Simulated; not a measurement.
Species: CH2N, net charge 0, doublet state. 
Structure (B3LYP-D3(BJ)/def2-TZVP minimum search):
```
C
N 1 1.2376
H 1 1.0983 2 121.58
H 1 1.0983 3 116.84 2 -180.00
```
Charge 0, spin multiplicity 2.

Total electronic energies in hartree. Correlated levels leave the core frozen; radicals and triplets are spin-unrestricted; no spin-orbit term is included. No relativistic terms. CBS marks a two-point X^-3 extrapolation of the correlation energy; Hartree-Fock from the larger set. [CCSD(T)-MP2]/basis is that difference in the basis named.

The UHF reference is spin-contaminated (<S^2> 0.18 over the pure value in the largest basis). 

```tsv
level	program	energy (Eh)
HF/STO-3G	unnamed code	-92.24496
HF/cc-pVQZ	unnamed code	-93.47240
PBE0/def2-TZVP	unnamed code	-93.90333
MP2/aug-cc-pVDZ	unnamed code	-93.70453
RI-MP2/cc-pVTZ	unnamed code	-93.77528
RI-MP2/cc-pVQZ	unnamed code	-93.80371
SCS-MP2/cc-pVQZ	unnamed code	-93.80419
SCS-MP2/def2-QZVPP	unnamed code	-93.80444
CCSD/def2-SVPD	unnamed code	-93.65776
CCSD(T)/def2-QZVPP	unnamed code	-93.84946
CCSD(T)/def2-QZVPPD	unnamed code	-93.84985
RI-MP2/CBS(aug-cc-pVTZ,aug-cc-pVQZ)+[CCSD(T)-MP2]/aug-cc-pVDZ	unnamed code	-93.8675
RI-MP2/CBS(def2-TZVPPD,def2-QZVPPD)+[CCSD(T)-MP2]/def2-SVPD	unnamed code	-93.8670
RI-MP2/CBS(cc-pVTZ,cc-pVQZ)+[CCSD(T)-MP2]/cc-pVTZ	unnamed code	-93.8670
CCSD(T)/CBS(def2-TZVPPD,def2-QZVPPD)	unnamed code	-93.8637
```

Totals of different functionals don't rank their quality; only differences between species are comparable.
